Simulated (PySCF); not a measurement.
**Telling isomers of C$_{2}$H$_{14}$NPSi$_{4}$ apart by NMR**

Level of theory: GIAO PBE0/pcSseg-1 shieldings, structure optimised with GFN2-xTB, in PySCF 2.14 (non-relativistic Hamiltonian, fast rotation and ring inversion assumed for equivalent nuclei, one conformer, no solvent).

Chemical shifts δ = σref − σ; ¹H (31.72 ppm) and ¹³C (186.93 ppm) vs TMS, all at this level. Splittings of carbon signals by F and P are missing where no couplings were computed. Where no couplings were computed, multiplicities follow the n + 1 count of equivalent neighbours, and m marks all less simple cases (inequivalent or close neighbours, rings, F or P nearby). Shifts are as computed. Against solution values, carbons near 30 ppm lie about +3 ppm off and those near 130 ppm about +5 ppm. Of 1309 compounds with measured shifts, 239 miss one by over three times the rms of a fit or turn the order of signals round; such compounds aren't used in these exercises. OH and NH positions are gas-phase values without hydrogen bonding to other molecules.

(1) Tabulate the signals of `C[Si@@H]1[SiH2]NC[SiH2][Si@@H]1P`, `CC[Si@]1(N)[SiH2][Si@@H](P)[SiH2]1` and their relative energies.

(2) What is the quickest way to tell C[Si@@H]1[SiH2]NC[SiH2][Si@@H]1P from CC[Si@]1(N)[SiH2][Si@@H](P)[SiH2]1?

Answers

(1) 
```tsv
SMILES	carbon types	δC	δH	E rel. (kcal/mol)
C[Si@@H]1[SiH2]NC[SiH2][Si@@H]1P	1×CH2 1×CH3	31.8, -8.9	5.16 (m, 1H), 5.06 (m, 1H), 4.21 (m, 1H), 4.01 (m, 1H), 3.87 (m, 1H), 3.53 (m, 1H), 3.32 (m, 1H), 2.31 (m, 1H), 1.05 (m, 2H), 0.25 (d, 3H), -0.78 (br s, 1H)	2.0
CC[Si@]1(N)[SiH2][Si@@H](P)[SiH2]1	1×CH2 1×CH3	13.8, 11.9	4.30 (m, 1H), 4.30 (m, 2H), 3.98 (m, 2H), 1.23 (m, 2H), 1.18 (t, 3H), 0.94 (q, 2H), 0.28 (br s, 2H)	0.0
```

Energies are electronic energies at PBE0/pcSseg-1 on these geometries, without zero-point or thermal terms, each for the one conformer computed, which needn't be the lowest.

(2) Both give the same number of carbon signals, with the same numbers of each carbon type, so the positions decide. The first has a methyl carbon bonded to Si (CH3) at -8.9 ppm, the second a methyl carbon (CH3) at 11.9 ppm. Their most deshielded carbons lie at 31.8 and 13.8 ppm. In the proton spectra the most deshielded non-exchanging signals are 5.16 (m, 1H) and 4.30 (m, 1H).

Run times: of two timed runs behind this (PBE0/pcSseg-1 NMR shielding; inputs of 22 atoms), the shorter needed 86 s of wall time and the longer 2.2 min, on one thread of Arm Neoverse N1 or Arm Neoverse V1. The hosts were shared, so the times are rough.
